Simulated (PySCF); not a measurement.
These compounds are isomers of formula C9H9PSi.

A. SMILES [SiH3]c1ccpc2ccccc12
B. `[SiH3]c1cpc2ccccc2c1`
C. SMILES C12=CC=CC=C1C=PC=C2[SiH3]

Spectrum 1. ¹³C{¹H} NMR (computed): δ 168.8 (CH), 159.7 (C), 143.9 (CH), 142.2 (C), 142.0 (CH), 138.2 (C), 137.7 (CH), 134.3 (CH), 129.3 (CH).

Spectrum 2. ¹³C{¹H} NMR (computed): δ 176.5 (CH), 165.1 (CH), 143.9 (C), 139.9 (C), 138.1 (C), 136.5 (CH), 135.9 (CH), 132.9 (CH), 132.6 (CH).

Spectrum 3. ¹³C{¹H} NMR (computed): δ 175.8 (CH), 160.5 (C), 144.7 (CH), 140.5 (CH), 138.3 (CH), 137.3 (C), 136.2 (C), 134.5 (CH), 130.3 (CH).

[PySCF 2.14: structure optimised with GFN2-xTB; σ from GIAO-PBE0/pcSseg-1; one conformer; relativity neglected; equivalent nuclei averaged; gas phase]

Scale: ¹³C (σ = 186.93 ppm) against TMS (reference shieldings calculated alike). Splittings of carbon signals by F and P are missing where no couplings were computed. Shifts are as computed. Against solution values, carbons near 30 ppm lie about +3 ppm off and those near 130 ppm about +5 ppm. Of 1211 compounds with measured shifts, 218 miss one by over three times the rms of a fit or turn the order of signals round; such compounds aren't used in these exercises.

Which spectrum belongs to which compound?

Results:

1–A, 2–C, 3–B.

- Spectrum 1 (A): 9 ¹³C signals; δC 137.7 is an aromatic CH; δC 134.3 is an aromatic CH.
- Spectrum 2 (C): 9 ¹³C signals; δC 136.5 is an aromatic CH; δC 135.9 is an aromatic CH.
- Spectrum 3 (B): 9 ¹³C signals; δC 138.3 is an aromatic CH; δC 134.5 is an aromatic CH.

Cost: 3 timed runs behind this (PBE0/pcSseg-1 NMR shielding; inputs of 20 atoms) took 55 s to 2.5 min of wall time each, on one thread of Arm Neoverse V2 (where recorded). Some hosts were shared with other jobs.
